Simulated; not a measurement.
Reactions of CH₃BClFO, SMILES `COB(F)Cl`.

Program: an electronic-structure code. Geometries: PBE0-D4/def2-TZVP. ΔE: electronic, gas phase. CBS: MP2 limit from def2 TZ/QZ plus the TZ coupled-cluster correction, frozen cores. This one scheme is used for every species, atoms too. Open shells (•) are unrestricted, without spin–orbit coupling. Spin–orbit coupling would lower the free atoms: a little for B, C, Cl, F, O. Each species was taken in one conformer, which may not be the lowest.

(1) Order these by ΔE at CCSD(T)/CBS, lowest first. (An estimate is asked.)
A. `COB(F)Cl` + H–F → `COB(F)F` + HCl
B. `COB(F)Cl` → B• + C• + Cl• + F• + 3 H• + O•
C. `COB(F)Cl` + HCl → `FB(Cl)Cl` + CH₃OH
D. `COB(F)Cl` → `OC(F)BCl`
E. `COB(F)Cl` + H–F → `FB(F)Cl` + CH₃OH
F. `COB(F)Cl` + HCl → `COB(Cl)Cl` + H–F
G. `COB(F)Cl` + BH₃ → `BB(Cl)OC` + H–F
H. `COB(F)Cl` + CH₃OH → `COB(F)OC` + HCl

Largest T1 diagnostic: 0.014, for B•.

## Answers

(1) A (-55.4 kJ/mol), H (-46.8 kJ/mol), E (+3.6 kJ/mol), F (+54.0 kJ/mol), C (+63.0 kJ/mol), G (+145.7 kJ/mol), D (+338.3 kJ/mol), B (+3311.0 kJ/mol).

Wall-clock times of runs on species here (2 to 12 atoms): PBE0-D4/def2-TZVP relaxation (12 runs), 0.65 to 98 s each; PBE0-D4/def2-TZVP vibrational analysis (11 runs), 1.2 s to 3.6 min each. They ran on 2 to 4 threads of Arm Neoverse V1 or Arm Neoverse V2 (where recorded). Some hosts were shared, and the program was a development build.
